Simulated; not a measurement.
Reaction (cleavage of the Si–Al bond): `O[SiH]([SiH3])[AlH][Cl]` + CH₃OH → `CO[SiH](O)[SiH3]` + `[AlH2][Cl]`

Program: an electronic-structure code. Geometries: PBE0-D4/def2-TZVP. ΔE: electronic, gas phase. CCSD(T)/CBS is the MP2 limit (def2-TZVPP, def2-QZVPP) plus CCSD(T) − MP2 in def2-TZVPP, frozen cores. This one scheme is used for every species. Functionals use def2-TZVPP. Each species was taken in one conformer, which may not be the lowest.

`O[SiH]([SiH3])[AlH][Cl]`:

```xyz
11

O    -0.734   -1.787   -0.631
Si    0.370   -0.651   -0.131
Si    0.336    1.166   -1.609
Al   -0.162    0.002    2.171
Cl   -1.760   -1.163    2.927
H    -1.268   -2.190    0.058
H     1.756   -1.216   -0.171
H     0.596    0.751   -3.013
H    -0.977    1.866   -1.551
H     1.396    2.125   -1.185
H     0.447    1.097    3.135
```

CH₃OH:

Z-matrix (Å, degrees):
```
C
O 1 1.409
H 1 1.097 2 112.4
H 1 1.090 2 107.0 3 -118.5
H 1 1.097 2 112.4 3 123.0
H 2 0.959 1 108.5 3 -61.6
```

`CO[SiH](O)[SiH3]`:

Cartesian coordinates in Å:
```
C -2.045 -1.100 0.149
O -1.053 -0.168 -0.225
Si 0.525 -0.296 0.205
O 0.766 -0.145 1.829
Si 1.603 1.391 -1.012
H -2.935 -0.915 -0.455
H -1.713 -2.130 -0.023
H -2.309 -0.992 1.206
H 1.009 -1.673 -0.081
H 0.617 0.717 2.221
H 1.153 2.727 -0.531
H 1.305 1.281 -2.464
H 3.077 1.304 -0.819
```

`[AlH2][Cl]`:

Cartesian coordinates in Å:
```
Al 0.003 -0.121 0.105
Cl -0.035 1.463 -1.268
H 0.928 0.035 1.370
H -0.896 -1.377 -0.207
```

CCSD(T)/CBS gives -107.7 kJ/mol.

(1) Another level gave -120.0 kJ/mol. Which?
A. CCSD(T)/def2-TZVPP
B. PBE0/def2-TZVPP
C. SCS-MP2/def2-TZVPP
D. HF/def2-TZVPP

Largest T1 diagnostic among the species: 0.012.

## Answers

(1) C. SCS-MP2/def2-TZVPP -120.0, PBE0 -90.4, CCSD(T)/def2-TZVPP -109.8, HF/def2-TZVPP -130.5 kJ/mol.

From BLYP to BHLYP (50 % exact exchange), in def2-TZVPP and without D4, ΔE moves by −15.3 kJ/mol. In def2-TZVPP, CCSD(T) changes the Hartree–Fock value by +20.8 kJ/mol (the triples alone add +2.7 kJ/mol) and MP2 changes it by +13.4 kJ/mol. Leaving LDA and LC-ωPBE aside and taking each functional with its dispersion term where it has one, the values, not all of them listed here, spread over 34.3 kJ/mol, from CAM-B3LYP-D4 to PBE-D4. LDA lies −8.2 kJ/mol from PBE without D4.

CCSD(T)/CBS has its own doubt, a few kJ/mol and more with outer-core shells, so smaller differences from it don't rank the levels.

Wall times of runs on species here (4 to 13 atoms): PBE-D4/def2-TZVPP single point (4 runs), 0.5 to 5.5 s each on 2 to 4 threads; LC-wPBE/def2-TZVPP single point (2 runs), 0.55 to 6 s each on 4 threads; B3LYP-D4/def2-TZVPP single point (4 runs), 0.65 to 12 s each on 2 to 4 threads; PBE0-D4/def2-TZVP relaxation (4 runs), 1.8 s to 2.9 min each on 2 to 4 threads; CCSD(T)/def2-QZVPP single point (2 runs), 4.3 to 87 s each on 2 to 4 threads; CCSD(T)/def2-TZVPP single point (4 runs), 0.85 s to 5.9 min each on 2 to 4 threads. They ran on Arm Neoverse N1 or Arm Neoverse V1 (where recorded). Some hosts were shared, and the program was a development build.
